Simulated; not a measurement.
The gradient vanishes at this geometry of SnHCl3 (point group C2v).

```xyz
5

Sn     0.0000    -0.1204     0.0000
Cl     2.3565    -0.1228     0.0000
Cl     0.0000     2.1779     0.0000
Cl    -2.3565    -0.1228     0.0000
H      0.0000    -1.8118     0.0000
```
Charge 0, spin multiplicity 1.

Task: Is this stationary point a minimum or a saddle point for frozen-core MP2/def2-TZVP with def2 ECPs, restricted as run? Give the evidence from the Hessian.

Result: First-order saddle, 254i cm⁻¹. Vibrational wavenumbers (cm⁻¹): 254i, 152, 177, 260, 312, 372, 393, 818, 1991. The lowest imaginary mode moves mainly H5. Stepping along it and relaxing lowers the energy by 43.4 kcal/mol: the bonds are kept, in a shape that is tetrahedral (that point against this one: Cl–Sn 2.29 against 2.30/2.36 Å; sorted bond angles differing by up to 73°), and the point group is then C3v (minimum).
